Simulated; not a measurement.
Z-matrix (Å, degrees):
```
Si
H 1 1.4817
H 1 1.4844 2 109.95
C 1 1.9087 2 118.36 3 -126.37
H 4 1.0885 1 119.05 2 23.16
H 4 1.0924 5 110.86 1 -121.74
Si 4 1.8967 5 113.41 6 -141.74
Si 7 2.2949 4 92.42 5 -163.87
H 8 1.4850 7 117.56 4 152.61
H 8 1.4938 9 109.98 7 -168.40
```
Charge 0, spin multiplicity 1.

All values below come from frozen-core CCSD(T)/cc-pVTZ // PBE0-D3(BJ)/def2-TZVP run with an electronic-structure code.

| Quantity | Result |
|---|---|
| HF energy | -908.12490 Ha |
| MP2 correlation energy | -0.52837 Ha |

Question: Estimate the CCSD correlation energy, the (T) correction, the total energy and the T1 diagnostic.

Answer: 
```yaml
CCSD correlation energy: -0.58404 Ha
"(T) correction": -0.02899 Ha
CCSD(T) total energy: -908.73793 Ha
T1 diagnostic: 0.018
```
